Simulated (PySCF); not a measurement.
Molecule: 2-(ethylthio)butane (SMILES S(CC)[C@H](C)CC).

Geometry (Å), atoms numbered from 1 in this order:
```xyz
21

C    -2.2062   -1.3675   -0.4165
C    -2.0935    0.1132   -0.7272
S    -0.4201    0.5829   -1.2849
C     0.4666    0.6712    0.3309
C     0.4529    2.1058    0.8342
C     1.8841    0.1343    0.1597
C     1.9047   -1.3593   -0.1374
H    -3.2243   -1.6114   -0.1184
H    -1.9490   -1.9546   -1.2947
H    -1.5350   -1.6495    0.3925
H    -2.7492    0.3865   -1.5529
H    -2.3400    0.7286    0.1381
H    -0.0920    0.0271    1.0143
H     0.9122    2.1667    1.8195
H    -0.5670    2.4788    0.9055
H     1.0048    2.7470    0.1507
H     2.3696    0.6768   -0.6540
H     2.4440    0.3339    1.0775
H     1.3377   -1.5682   -1.0413
H     2.9249   -1.7053   -0.2823
H     1.4659   -1.9199    0.6862
```

Frames of a GFN2-xTB Langevin trajectory at 600 K; GIAO PBE0/pcSseg-1 shieldings in PySCF 2.14, gas phase, non-relativistic; equivalent atoms averaged within each frame.

Shifts are taken against calculated references (same method and geometry level): ¹³C (σ = 186.93 ppm) and ¹H (σ = 31.72 ppm) vs TMS; ³³S (σ = 503.73 ppm) vs CS2. The references are static minima.

Q: How do the shifts (ppm) fluctuate along the trajectory?

A: 
```tsv
time (fs)	C4	C2	C6	C5	C7	C1	S3	H12	H11	H13
optimised geometry	51.6	32.9	33.1	27.6	15.6	19.2	49	2.40	2.39	1.97
250	58.6	48.4	40.1	36.3	26.8	26.5	141	3.43	3.40	3.21
425	47.8	28.3	28.2	23.7	17.9	23.4	33	2.50	2.91	1.47
625	36.7	22.0	39.1	24.8	15.4	23.7	-23	3.63	2.69	1.23
800	67.4	41.1	36.6	29.6	15.1	37.3	171	3.37	3.34	3.15
1000	53.3	38.2	53.4	30.6	23.3	19.7	99	2.70	1.90	2.04
mean of frames	52.7	35.6	39.5	29.0	19.7	26.1	84	3.13	2.85	2.22
standard deviation	11.5	10.5	9.1	5.0	5.1	6.7	79	0.50	0.61	0.93
```

5 frames give an uncertainty of the mean of about the standard deviation over 2.2 at best, since frames this close in time may not be independent; classical motion lacks zero-point vibration, and the reference would need the same averaging.

Cost: 6 timed runs behind this (PBE0/pcSseg-1 NMR shielding; inputs of 21 atoms) needed 29 to 54 s of wall time each (median 48 s), on one thread of Intel Xeon Platinum 8259CL (where recorded). Some hosts were shared with other jobs, which can slow a run.
